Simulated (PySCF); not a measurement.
Point groups of optimised structures. Computed with PBE0-D3(BJ)/def2-SVP geometry optimisation, gas phase (PySCF). The symmetry is that of the one conformer found, every atom within 0.08 Å of its image; none is proved a minimum here. Atoms past krypton carry def2 core potentials. The geometries of the anions come from a basis without diffuse functions.

Task: Point group, rotor type and polarity of Si(NH2)2Cl2 (`N[Si](N)(Cl)Cl`)?

Result: C2; asymmetric top; symmetry number 2; 2 operations, which sort the 9 atoms into 5 sets; this conformer is chiral (no improper operation); dipole 2.54 D, along b, the twofold axis.

Task: `[CH3:1][CH:2]([CH3:3])[CH2:4][PH2:5]=[S:6]` with C1–C2–C4–P5 -61°, C2–C4–P5–S6 -47°: symmetry, top, dipole?

Result: C1; near-prolate asymmetric top; symmetry number 1; this conformer is chiral (no improper operation); dipole 4.07 D; A, B, C = 3938, 1178, 1121 MHz.

Task: What symmetry has [Ta(CO)6]- (`[O+]#[C-]->[Ta-](<-[C-]#[O+])(<-[C-]#[O+])(<-[C-]#[O+])(<-[C-]#[O+])<-[C-]#[O+]`)?

Result: Oh; spherical top; symmetry number 24; 48 operations, which sort the 13 atoms into 3 sets; dipole about the centre of mass forbidden by symmetry (computed 0.00 D); A, B, C = 556.6, 556.3, 555.8 MHz.

Task: What symmetry has `[H][Ge]([I])([I])[I]`?

Result: C3v; oblate symmetric top; symmetry number 3; 6 operations, which sort the 5 atoms into 3 sets; dipole 0.78 D, along the axis; A, B, C = 453.7, 451.6, 236.2 MHz.

Task: What symmetry has `[I:1][CH:2]1[CH2:3][CH2:4][CH2:5][CH2:6][CH2:7]1` with I1–C2–C3–C4 180°, C2–C3–C4–C5 55°, C3–C4–C5–C6 -55°, C4–C5–C6–C7 55°?

Result: Cs; near-prolate asymmetric top; symmetry number 1; 2 operations, which sort the 18 atoms into 12 sets; dipole 2.43 D, in the ac plane, which is the mirror; A, B, C = 4299, 673.6, 604.3 MHz.

Task: What symmetry has `[CH:1]#[C:2][CH2:3][P@H:4]([CH3:5])=[Se:6]` with C2–C3–P4–C5 -56°?

Result: C1; near-prolate asymmetric top; symmetry number 1; this conformer is chiral (no improper operation); dipole 4.16 D; A, B, C = 5101, 827.3, 741.5 MHz.

Cost: 6 timed runs behind this (PBE0-D3(BJ)/def2-SVP geometry optimisation; inputs of 5 to 18 atoms) took 37 s to 5.1 min of wall time each (median 83 s), on one thread of various Arm Neoverse and Intel Xeon processors. The hosts were shared with other jobs, which can slow a run.
